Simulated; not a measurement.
Species: the cadmium ion Cd2+. Configuration: [Ar] 3d10 4s2 4p5.5 4d10 4f0.5 (fractional occupations, a model configuration). Calculated with a radial shooting solver on a logarithmic mesh with Libxc functionals: Dirac Kohn-Sham, XLYP, spin-unpolarised, spherical densities, finite nucleus; open shells fill j = l - 1/2 first; Fermi nuclear charge, rms radius 4.6087 fm.

Unscreened Slater integrals over Kohn-Sham orbitals (cm^-1). Large and small components are both included. Empty in this configuration: 4f7/2.

\begin{tabular}{lr}
integral & value \\ \hline
F0(4f5/2,4f5/2) & 32708 \\
F2(4f5/2,4f5/2) & 17242 \\
F4(4f5/2,4f5/2) & 11266 \\
F0(4f5/2,4d5/2) & 42353 \\
F2(4f5/2,4d5/2) & 4724.3 \\
F4(4f5/2,4d5/2) & 1545.1 \\
G1(4f5/2,4d5/2) & 1988.1 \\
G3(4f5/2,4d5/2) & 1110.6 \\
G5(4f5/2,4d5/2) & 752.11 \\
F0(4f5/2,4d3/2) & 42360 \\
F2(4f5/2,4d3/2) & 4629.8 \\
G1(4f5/2,4d3/2) & 1919.2 \\
G3(4f5/2,4d3/2) & 1072.0 \\
F0(4f5/2,4p3/2) & 42466 \\
F2(4f5/2,4p3/2) & 3114.5 \\
G2(4f5/2,4p3/2) & 624.84 \\
G4(4f5/2,4p3/2) & 402.22 \\
F0(4f5/2,4f7/2) & 32706 \\
F2(4f5/2,4f7/2) & 17241 \\
F4(4f5/2,4f7/2) & 11267 \\
G2(4f5/2,4f7/2) & 17241 \\
G4(4f5/2,4f7/2) & 11266 \\
G6(4f5/2,4f7/2) & 8253.4 \\
F0(4d5/2,4d5/2) & 162190 \\
F2(4d5/2,4d5/2) & 80733 \\
F4(4d5/2,4d5/2) & 52812 \\
F0(4d5/2,4d3/2) & 163200 \\
F2(4d5/2,4d3/2) & 81235 \\
G2(4d5/2,4d3/2) & 81186 \\
G4(4d5/2,4d3/2) & 53122 \\
F0(4d5/2,4p3/2) & 180080 \\
F2(4d5/2,4p3/2) & 89219 \\
G1(4d5/2,4p3/2) & 112740 \\
G3(4d5/2,4p3/2) & 68997 \\
F0(4d5/2,4f7/2) & 42343 \\
F2(4d5/2,4f7/2) & 4720.1 \\
F4(4d5/2,4f7/2) & 1542.8 \\
G1(4d5/2,4f7/2) & 1983.9 \\
G3(4d5/2,4f7/2) & 1108.4 \\
G5(4d5/2,4f7/2) & 750.65 \\
F0(4d3/2,4d3/2) & 164220 \\
F2(4d3/2,4d3/2) & 81764 \\
F0(4d3/2,4p3/2) & 181450 \\
F2(4d3/2,4p3/2) & 90199 \\
G1(4d3/2,4p3/2) & 114220 \\
G3(4d3/2,4p3/2) & 69941 \\
F0(4d3/2,4f7/2) & 42351 \\
F2(4d3/2,4f7/2) & 4625.7 \\
G3(4d3/2,4f7/2) & 1069.4 \\
G5(4d3/2,4f7/2) & 724.14 \\
F0(4p3/2,4p3/2) & 204910 \\
F2(4p3/2,4p3/2) & 107300 \\
F0(4p3/2,4f7/2) & 42456 \\
F2(4p3/2,4f7/2) & 3110.9 \\
G2(4p3/2,4f7/2) & 622.69 \\
G4(4p3/2,4f7/2) & 400.85 \\
F0(4f7/2,4f7/2) & 32703 \\
F2(4f7/2,4f7/2) & 17241 \\
F4(4f7/2,4f7/2) & 11267 \\
F6(4f7/2,4f7/2) & 8253.7 \\
\end{tabular}

Time and hardware: the calculation behind this needed 0.18 s of wall time on one thread of Arm Neoverse N1. The host was shared with other jobs.
